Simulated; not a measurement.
Values are calculated unless marked as measured or tabulated.
Q: The mean radii <r> (bohr) of the occupied orbitals of an atom or ion are listed with their occupations. Code: a radial shooting solver on a logarithmic mesh with Libxc functionals. Model: Dirac Kohn-Sham, exchange-only PBE, spin-unpolarised, spherical densities, finite nucleus; Fermi nuclear charge, rms radius of each element as measured or else 0.836 A^(1/3) + 0.57 fm.

| orbital | occ. | <r> |
|---|---|---|
| 1s1/2 | 2 | 0.01529 |
| 2s1/2 | 2 | 0.06354 |
| 2p1/2 | 2 | 0.05192 |
| 2p3/2 | 4 | 0.06118 |
| 3s1/2 | 2 | 0.1631 |
| 3p1/2 | 2 | 0.1537 |
| 3p3/2 | 4 | 0.1696 |
| 3d3/2 | 4 | 0.1466 |
| 3d5/2 | 6 | 0.1514 |
| 4s1/2 | 2 | 0.3280 |
| 4p1/2 | 2 | 0.3233 |
| 4p3/2 | 4 | 0.3465 |

Name the element and its charge. Open shells, if any, fill j = l - 1/2 first.

A: Z = 85, astatine, charge +49: At49+ in [Kr]. The 1s radius gives Z: for a bare nucleus <r> = (2 gamma + 1)/(2Z) with gamma = sqrt(1 - (Z/c)^2), 0.01511 bohr for Z = 85, and screening makes it slightly larger (0.01529 here). The occupations add up to 36, and the charge is Z minus that.

Cost: the calculation behind this needed 0.09 s of wall time on one thread (processor not recorded).
